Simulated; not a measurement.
Question: Coulomb parameter of the 5f shell of the protactinium ion Pa2+ in the model configuration [Rn] 5f1 6d2, as a second difference U = [E(n + 0.5) + E(n - 0.5) - 2 E(n)] / (0.5)^2 with all orbitals relaxed. "Bare": the charge of the atom changes with n. "Screened": the 6d shell takes up the change at fixed total charge, which measures U(5f,5f) + U(6d,6d) - 2 U(5f,6d). Method: scalar-relativistic Kohn-Sham, PBEsol, spin-unpolarised, spherical densities, point nucleus; computed with a radial shooting solver on a logarithmic mesh with Libxc functionals. Estimate both.

Answer: U(bare) = 12.186 eV, U(screened by 6d) = 2.081 eV, against the Slater integral F0(5f,5f) = 17.087 eV with frozen orbitals.

Time and hardware: 5 timed runs behind this needed 0.26 to 0.27 s of wall time each (median 0.27 s), on one thread (processor not recorded).
